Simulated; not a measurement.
`O[Si@@H]1O[C@@H]1Cl`. Total charge 0; spin multiplicity 1.

| atom | x (Å) | y (Å) | z (Å) |
| --- | --- | --- | --- |
| O1 | -0.6815 | -1.0286 | 1.4323 |
| Si2 | -0.6842 | 0.2277 | 0.4118 |
| O3 | -0.5846 | -0.0168 | -1.2256 |
| C4 | 0.6692 | 0.5298 | -0.7388 |
| Cl5 | 2.0127 | -0.6289 | -0.7990 |
| H6 | -0.0385 | -1.7242 | 1.2670 |
| H7 | -1.6642 | 1.2035 | 0.9027 |
| H8 | 0.9710 | 1.4374 | -1.2505 |

Task: What are the harmonic wavenumbers in cm⁻¹ at PBE0-D4/def2-TZVP (finite differences of forces, unscaled)? (Estimate.)

Result: the program gave: 115, 232, 337, 380, 403, 571, 685, 721, 804, 817, 886, 949, 1083, 1118, 1262, 2320, 3172, 3882.

Task: Is this a minimum?

Result: Yes, all 18 modes are real.

Task: Give the ideal-gas thermochemistry at 298.15 K and 1 bar (rigid rotor, harmonic oscillator; point group C1, symmetry number 1).

Result: Zero-point energy 118.0 kJ/mol; H(298) − E = 135.7 kJ/mol; entropy 323.0 J/(mol·K), of which translation 167.5, rotation 112.8, vibration 42.7; G(298) − E = 39.4 kJ/mol.

Task: And at 400, 500, 600, 800 and 1000 K?

Result: 
```
T (K)  H − E (kJ/mol)  S (J/mol/K)  G − E (kJ/mol)
  400           146.0        352.6             5.0
  500           157.7        378.6           -31.6
  600           170.4        401.8           -70.7
  800           198.1        441.6          -155.1
 1000           227.9        474.7          -246.9
```

Task: Rotational constants (cm⁻¹)?

Result: 0.2012, 0.07546, 0.06085.

Wall-clock times of runs on this molecule (8 atoms): PBE0-D4/def2-TZVP relaxation, 54 s; PBE0-D4/def2-TZVP vibrational analysis, 3.1 min. They ran on 2 threads of Arm Neoverse V1. The hosts were shared, so the times are rough. The program was a development build.
